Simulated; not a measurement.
A set of 12 reactions (group exchange), with CCSD(T)/CBS values in kJ/mol:

| reaction | ΔE |
| --- | --- |
| `OC[CH2][GaH2]` + `C/C=N/C` → `C/N=[C](\C)[GaH2]` + `CCO` | 45.1 |
| `[F][In]([F])[SiH3]` + `CCC(C)CO` → `O[CH2][In]([F])[SiH3]` + `CCC(C)F` | 141.6 |
| `N=CB[SiH3]` + BH₃ → `BB[SiH3]` + `C=N` | -16.7 |
| `F[SiH2][SbH2]` + `COCCOC` → `COC[SiH2]F` + `CO[CH2][SbH2]` | 55.0 |
| `O=CS[SiH2]O` + `[CH3][SnH2][Cl]` → `O[SiH2][SnH2][Cl]` + `CSC=O` | 78.9 |
| `BN([SiH3])[SiH2]F` + `COC(N)O` → `NC(O)O[SiH3]` + `BN(C)[SiH2]F` | -55.3 |
| `[SiH3][AlH][PH2]` + `FCS` → `F[CH](S)[AlH][SiH3]` + PH₃ | 47.2 |
| `NC(F)[TeH]` + `[SiH3]S` → `S[SiH2][TeH]` + `NCF` | -122.4 |
| `CC(=O)O[SiH2]Cl` + `[NH2][GeH3]` → `[NH2][GeH2][SiH2]Cl` + `CC(=O)O` | 79.7 |
| `[F][In]([SH])[Br]` + `FC(Br)(Br)Br` → `[SH][In]([Br])[Br]` + `FC(F)(Br)Br` | -95.3 |
| `[OH][AlH][NH][SiH3]` + `CC(O)S` → `[OH][AlH][SH]` + `CC(O)N[SiH3]` | -21.5 |
| `C[CH](C)[AlH][Cl]` + `CCOBS` → `SB[O][AlH][Cl]` + `CCC(C)C` | -207.3 |

Calculated with an electronic-structure code (gas phase, PBE0-D4/def2-TZVP geometries, no zero-point term in ΔE). CCSD(T)/CBS is the MP2 limit (def2-TZVPP, def2-QZVPP) plus CCSD(T) − MP2 in def2-TZVPP, frozen cores. This one scheme is used for every species. Double bonds are as drawn, so ΔE can hold a change between cis and trans. Functionals use def2-TZVPP. B3LYP here is the variant with VWN-RPA as its local correlation; programs differ in this. def2 core potentials past Kr. For Br, Ga, Ge, In, Sb, Sn, Te outer-core shells are correlated without core-valence functions, which leaves a few kJ/mol of doubt a bond. Scalar relativity is left out up to krypton. One conformer a species, not always the lowest. Close contacts that the SMILES don't draw, and that count in the energies: Ga···O 2.21 Å in `OC[CH2][GaH2]`; Al···S 2.55 Å in `F[CH](S)[AlH][SiH3]`.

(1) Give the mean, mean absolute and largest difference (level minus CCSD(T)/CBS, kJ/mol) for: PBE-D4, ωB97X-V, PBE, r2SCAN, PBE0, B3LYP, MP2/def2-TZVPP, SCS-MP2/def2-TZVPP, CCSD/def2-TZVPP, CCSD(T)/def2-TZVPP, MP2/def2-QZVPP, SCS-MP2/def2-QZVPP, HF/CBS(def2), CCSD/CBS(def2). (An estimate is asked.)

The largest T1 diagnostic in the set is 0.016, for `[F][In]([F])[SiH3]` (customary mark 0.02).

CCSD(T)/CBS is a level of theory with its own doubt, and the functionals carry their triple-zeta basis error, so these figures describe this set and don't rank the functionals.

Answers

(1) The program gave:
```csv
level,mean,mean absolute,largest
PBE-D4,-5.0,10.4,22.1
ωB97X-V,-1.2,3.7,-9.9
PBE,-5.1,10.8,23.5
r2SCAN,-3.8,6.3,-13.6
PBE0,-4.7,9.2,-16.8
B3LYP,-3.5,7.0,-20.2
MP2/def2-TZVPP,1.6,3.7,8.4
SCS-MP2/def2-TZVPP,1.9,3.4,9.3
CCSD/def2-TZVPP,-0.4,3.1,-11.5
CCSD(T)/def2-TZVPP,0.0,2.5,-6.6
MP2/def2-QZVPP,1.8,4.4,8.1
SCS-MP2/def2-QZVPP,2.1,3.8,8.4
HF/CBS(def2),-0.6,10.5,-39.4
CCSD/CBS(def2),-0.5,1.6,-5.4
```

Wall times of runs on species here (4 to 18 atoms): PBE-D4/def2-TZVPP single point (48 runs), 0.65 to 20 s each on 2 to 4 threads, plus one NVIDIA H100 GPU for 4 of the runs; wB97X-V/def2-TZVPP single point (48 runs), 1.3 to 19 s each on 2 to 4 threads, plus one NVIDIA H100 GPU for 4 of the runs; PBE0-D4/def2-TZVP relaxation (48 runs), 2 s to 2.4 min each on 2 to 4 threads, plus one NVIDIA H100 GPU for 4 of the runs; PBE0-D4/def2-TZVP vibrational analysis (33 runs), 3.5 s to 4 min each on 2 to 4 threads, plus one NVIDIA H100 GPU for one of the runs. They ran on various AMD EPYC, Arm Neoverse and Intel Xeon processors (where recorded). Some hosts and some GPUs were shared, and the program was a development build.
